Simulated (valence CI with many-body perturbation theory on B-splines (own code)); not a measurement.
Fl LXIV: E2, M1 decay

Computed by configuration interaction combined with many-body perturbation theory (CI+MBPT): five valence electrons over a frozen Dirac-Fock core [Kr] 4d10, a basis of 7 s, 7 p, 7 d, 7 f, 4 g, 2 h functions for each j, with the one-electron correlation potential Σ1, the two-electron term Σ2, the three-electron term Σ3, Breit, model QED; selected CI, second order for the rest, scaled by the run's own slope (own B-spline code, finite nucleus).

No measured spectrum was set against this ion. As an estimate, large intervals hold to a few tenths of a per cent, small ones and those within an open d or f shell to about a per cent. Among the levels kept, up to 960 cm⁻¹ of a level comes from second order outside the variational space, and about a tenth of that is noise between levels of different J, which matters for small intervals. Only levels of the ground parity were solved; by the run's estimate the other parity begins above the list, which can be wrong where configurations are misplaced. The start configuration was taken from a lighter ion of the sequence.

Lines 51 to 100 of 120 in falling wavelength, among levels below 1925000 cm⁻¹, chosen from the decays that carry over 1 % of a level's rate. Wavelengths and rates use the calculated energies. Electric multipoles are in the length gauge, E1 and E2 with the static RPA response of the core. Weak lines are less certain than strong ones. Lines between different terms over intervals too small for the method are left out, as are lines whose strength nearly cancels. Branching is blank where the lifetime is uncertain.

Levels are named by their leading jj configuration (3d3/2^4 stands for four electrons in 3d with j = 3/2), which in mixed levels can hold well under half, so a name can repeat and another be missing. Letters in brackets count levels of one name in rising energy.

```csv
λ vac (nm),Upper,Lower,Type,A (s⁻¹),Branch %
30.57,(4f5/2^3 4f7/2^2) J=11/2 [a],(4f5/2^4 4f7/2) J=11/2 [a],M1,4.52e+05,35.7
30.49,(4f5/2^3 4f7/2^2) J=13/2 [a],(4f5/2^4 4f7/2) J=13/2,M1,6.98e+05,62.3
30.28,(4f5/2^3 4f7/2^2) J=7/2 [b],(4f5/2^4 4f7/2) J=7/2 [b],M1,1.45e+05,16.2
30.06,(4f5/2^3 4f7/2^2) J=9/2 [b],(4f5/2^4 4f7/2) J=7/2 [b],M1,1.83e+05,18.4
29.86,(4f5/2^3 4f7/2^2) J=13/2 [a],(4f5/2^4 4f7/2) J=11/2 [a],M1,3.88e+05,34.6
29.81,(4f5/2^3 4f7/2^2) J=5/2 [c],(4f5/2^4 4f7/2) J=5/2 [b],M1,1.05e+05,21.9
29.40,(4f5/2^4 4f7/2) J=7/2 [a],(4f5/2^5) J=5/2,M1,1.38e+06,100.0
29.40,(4f5/2^3 4f7/2^2) J=11/2 [a],(4f5/2^4 4f7/2) J=9/2 [a],M1,7.40e+05,58.5
29.09,(4f5/2^3 4f7/2^2) J=9/2 [d],(4f5/2^4 4f7/2) J=9/2 [b],M1,5.62e+04,5.5
28.98,(4f5/2^3 4f7/2^2) J=11/2 [c],(4f5/2^4 4f7/2) J=9/2 [b],M1,2.89e+05,29.4
28.80,(4f5/2^3 4f7/2^2) J=15/2 [a],(4f5/2^4 4f7/2) J=15/2,M1,1.08e+06,88.7
28.80,(4f5/2^3 4f7/2^2) J=9/2 [c],(4f5/2^4 4f7/2) J=7/2 [b],M1,4.14e+05,60.7
28.20,(4f5/2^4 4f7/2) J=5/2 [a],(4f5/2^5) J=5/2,M1,1.18e+06,100.0
28.05,(4f5/2^3 4f7/2^2) J=3/2 [a],(4f5/2^4 4f7/2) J=1/2,M1,9.70e+05,57.0
27.91,(4f5/2^3 4f7/2^2) J=1/2 [a],(4f5/2^4 4f7/2) J=1/2,M1,2.68e+05,15.0
27.50,(4f5/2^4 4f7/2) J=3/2 [a],(4f5/2^5) J=5/2,M1,7.18e+05,100.0
27.46,(4f5/2^3 4f7/2^2) J=13/2 [a],(4f5/2^4 4f7/2) J=15/2,M1,1.50e+04,1.3
27.45,(4f5/2^3 4f7/2^2) J=5/2 [a],(4f5/2^4 4f7/2) J=3/2 [a],M1,7.53e+05,29.5
27.44,(4f5/2^3 4f7/2^2) J=17/2 [a],(4f5/2^4 4f7/2) J=15/2,M1,8.37e+05,100.0
27.42,(4f5/2^3 4f7/2^2) J=15/2 [b],(4f5/2^4 4f7/2) J=13/2,M1,5.56e+05,99.8
27.33,(4f5/2^3 4f7/2^2) J=7/2 [c],(4f5/2^4 4f7/2) J=9/2 [b],M1,3.21e+05,48.6
26.98,(4f5/2^3 4f7/2^2) J=9/2 [d],(4f5/2^4 4f7/2) J=7/2 [b],M1,1.52e+05,14.9
26.87,(4f5/2^3 4f7/2^2) J=9/2 [a],(4f5/2^4 4f7/2) J=7/2 [a],M1,2.25e+06,92.0
26.78,(4f5/2^3 4f7/2^2) J=5/2 [a],(4f5/2^4 4f7/2) J=5/2 [a],M1,9.46e+05,37.0
26.64,(4f5/2^3 4f7/2^2) J=7/2 [b],(4f5/2^4 4f7/2) J=9/2 [a],M1,6.97e+05,77.9
26.62,(4f5/2^3 4f7/2^2) J=13/2 [b],(4f5/2^4 4f7/2) J=13/2,M1,1.48e+05,23.8
26.61,(4f5/2^3 4f7/2^2) J=11/2 [b],(4f5/2^4 4f7/2) J=13/2,M1,6.36e+04,
26.47,(4f5/2^3 4f7/2^2) J=9/2 [b],(4f5/2^4 4f7/2) J=9/2 [a],M1,4.47e+05,45.0
26.37,(4f5/2^3 4f7/2^2) J=3/2 [a],(4f5/2^4 4f7/2) J=3/2 [a],M1,5.66e+05,33.3
26.36,(4f5/2^3 4f7/2^2) J=9/2 [c],(4f5/2^4 4f7/2) J=11/2 [a],M1,1.93e+05,28.3
26.31,(4f5/2^3 4f7/2^2) J=5/2 [c],(4f5/2^4 4f7/2) J=7/2 [b],M1,1.45e+05,30.2
26.25,(4f5/2^3 4f7/2^2) J=1/2 [a],(4f5/2^4 4f7/2) J=3/2 [a],M1,1.52e+06,85.0
26.24,(4f5/2^3 4f7/2^2) J=7/2 [a],(4f5/2^4 4f7/2) J=5/2 [a],M1,1.33e+06,65.0
26.14,(4f5/2^3 4f7/2^2) J=13/2 [b],(4f5/2^4 4f7/2) J=11/2 [a],M1,2.51e+04,4.0
26.13,(4f5/2^3 4f7/2^2) J=11/2 [b],(4f5/2^4 4f7/2) J=11/2 [a],M1,3.23e+05,
25.89,(4f5/2^4 4f7/2) J=1/2,(4f5/2^5) J=5/2,E2,1.86e+02,29.7
25.78,(4f5/2^3 4f7/2^2) J=5/2 [a],(4f5/2^4 4f7/2) J=7/2 [a],M1,8.34e+05,32.6
25.76,(4f5/2^3 4f7/2^2) J=3/2 [a],(4f5/2^4 4f7/2) J=5/2 [a],M1,1.49e+05,8.8
25.51,(4f5/2^3 4f7/2^2) J=13/2 [c],(4f5/2^4 4f7/2) J=11/2 [a],M1,3.21e+05,88.3
25.49,(4f5/2^3 4f7/2^2) J=9/2 [c],(4f5/2^4 4f7/2) J=9/2 [a],M1,1.71e+04,2.5
25.45,(4f5/2^3 4f7/2^2) J=7/2 [c],(4f5/2^4 4f7/2) J=7/2 [b],M1,2.95e+05,44.6
25.28,(4f5/2^3 4f7/2^2) J=7/2 [a],(4f5/2^4 4f7/2) J=7/2 [a],M1,5.09e+05,24.9
25.27,(4f5/2^3 4f7/2^2) J=11/2 [b],(4f5/2^4 4f7/2) J=9/2 [a],M1,4.47e+04,
24.88,(4f5/2^3 4f7/2^2) J=19/2,(4f5/2^4 4f7/2) J=15/2,E2,4.85e+01,7.4
24.84,(4f5/2^3 4f7/2^2) J=5/2 [b],(4f5/2^4 4f7/2) J=3/2 [a],M1,3.60e+05,22.2
24.83,(4f5/2^3 4f7/2^2) J=9/2 [d],(4f5/2^4 4f7/2) J=11/2 [a],M1,4.12e+05,40.3
24.75,(4f5/2^3 4f7/2^2) J=11/2 [c],(4f5/2^4 4f7/2) J=11/2 [a],M1,7.08e+04,7.2
24.73,(4f5/2^4 4f7/2) J=9/2 [a],(4f5/2^5) J=5/2,E2,1.17e+02,2.7
24.62,(4f5/2^3 4f7/2^2) J=3/2 [b],(4f5/2^4 4f7/2) J=1/2,M1,1.23e+05,15.3
24.44,(4f5/2^3 4f7/2^2) J=17/2 [b],(4f5/2^4 4f7/2) J=15/2,M1,1.20e+03,95.7
```

Time and hardware: the run behind this needed 4.3 min on one thread of Intel Xeon at 2.3 GHz. The host was shared, so the time is rough.
